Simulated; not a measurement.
A set of 12 reactions (group exchange), with CCSD(T)/CBS values in kJ/mol:

```csv
reaction,ΔE
`NC[CH2][ZnH]` + `NC1=C[SiH2]1` → `[ZnH][C]1=C[SiH2]1` + `NCCN`,15.0
`[AlH2][NH]C#C[SiH3]` + `C#CF` → `FC#[C][AlH2]` + `NC#C[SiH3]`,36.0
`CC(C)C(C)Cl` + `CF` → `CC(Cl)CF` + `CCC`,-5.0
`O[SiH2][Se][SiH3]` + `N[SiH3]` → `N[SiH2][Se][SiH3]` + `O[SiH3]`,-2.8
`[CH3][Al]([NH2])[AlH2]` + `C=O` → `[CH3][Al]([NH2])[CH]=O` + `[AlH3]`,18.4
`FCO[SiH3]` + `BrC1CO1` → `FCO[SiH2]Br` + `C1CO1`,-154.7
`C[SiH2]N(C)C` + `CCOB(O)O` → `C[SiH2]OB(O)O` + `CCN(C)C`,-81.5
`C#CN(C)[SiH2]F` + `O[CH2][GeH3]` → `C#C[CH](O)[GeH3]` + `CN[SiH2]F`,-34.8
`C/C=C(\O)[SiH3]` + `BSC` → `CSB[SiH3]` + `C/C=C/O`,2.3
`ClB[TeH]` + `COC=S` → `COC(=S)[TeH]` + `BCl`,87.9
`[NH2][GaH][CH]=O` + `NC(O)O` → `O=[CH][GaH2]` + `NC(N)(O)O`,93.1
`C[SiH2][AlH][OH]` + `[F][GaH][Cl]` → `C[SiH2][Ga]([F])[Cl]` + `[OH][AlH2]`,-31.7
```

Gas-phase electronic energies from the program, PBE0-D4/def2-TZVP geometries. CCSD(T)/CBS is the MP2 limit (def2-TZVPP, def2-QZVPP) plus CCSD(T) − MP2 in def2-TZVPP, frozen cores. This one scheme is used for every species. Double bonds are as drawn, so ΔE can hold a change between cis and trans. DFT in def2-TZVPP. B3LYP here is the variant with VWN-RPA as its local correlation; programs differ in this. Elements past krypton have def2 core potentials. For Br, Ga, Ge, Se, Te outer-core shells are correlated without core-valence functions, which leaves a few kJ/mol of doubt a bond. Scalar relativity is left out up to krypton. Each species was taken in one conformer, which may not be the lowest. Close contacts that the SMILES don't draw, and that count in the energies: Zn···N 2.48 Å in `NC[CH2][ZnH]`.

Question: Give the mean, mean absolute and largest difference (level minus CCSD(T)/CBS, kJ/mol) for: r2SCAN-D4, ωB97X-V, ωB97M-V, B2PLYP, PBE, r2SCAN, PBE0, B3LYP, HF/def2-TZVPP, CCSD(T)/def2-TZVPP, HF/def2-QZVPP, MP2/def2-QZVPP, MP2/CBS(def2), CCSD/CBS(def2). (An estimate is asked.)

Answer: Computed: 
| level | mean | mean absolute | largest |
| --- | --- | --- | --- |
| r2SCAN-D4 | 0.5 | 4.7 | 16.9 |
| ωB97X-V | 0.8 | 4.6 | -11.7 |
| ωB97M-V | -0.5 | 4.8 | -13.3 |
| B2PLYP | 0.5 | 3.0 | -8.5 |
| PBE | 2.2 | 8.2 | 17.7 |
| r2SCAN | 0.4 | 5.1 | 16.7 |
| PBE0 | 1.8 | 7.8 | 15.1 |
| B3LYP | 0.7 | 5.2 | -15.0 |
| HF/def2-TZVPP | -1.1 | 6.8 | -17.5 |
| CCSD(T)/def2-TZVPP | 1.0 | 2.4 | 7.0 |
| HF/def2-QZVPP | -1.1 | 6.8 | -17.1 |
| MP2/def2-QZVPP | 0.0 | 2.8 | -5.6 |
| MP2/CBS(def2) | -0.4 | 3.6 | -6.3 |
| CCSD/CBS(def2) | 0.0 | 1.1 | 4.2 |

The largest T1 diagnostic in the set is 0.017, for `O=[CH][GaH2]` (customary mark 0.02).

CCSD(T)/CBS is a level of theory with its own doubt, and the functionals carry their triple-zeta basis error, so these figures describe this set and don't rank the functionals.

Wall times of runs on species here (4 to 17 atoms): PBE0-D4/def2-TZVPP single point (48 runs), 0.35 to 9 s each on 2 to 4 threads, plus one NVIDIA H100 GPU for 4 of the runs; B97M-V/def2-TZVPP single point (37 runs), 1 to 20 s each on 2 to 4 threads, plus one NVIDIA H100 GPU for 2 of the runs; MP2/def2-QZVPP single point (39 runs), 4.3 to 35 s each on 2 to 4 threads, plus one NVIDIA H100 GPU for 6 of the runs; PBE0-D4/def2-TZVP vibrational analysis (36 runs), 3.1 s to 3.9 min each on 2 to 4 threads, plus one NVIDIA H100 GPU for 3 of the runs. They ran on various AMD EPYC, Arm Neoverse and Intel Xeon processors (where recorded). Some hosts and some GPUs were shared, and the program was a development build.
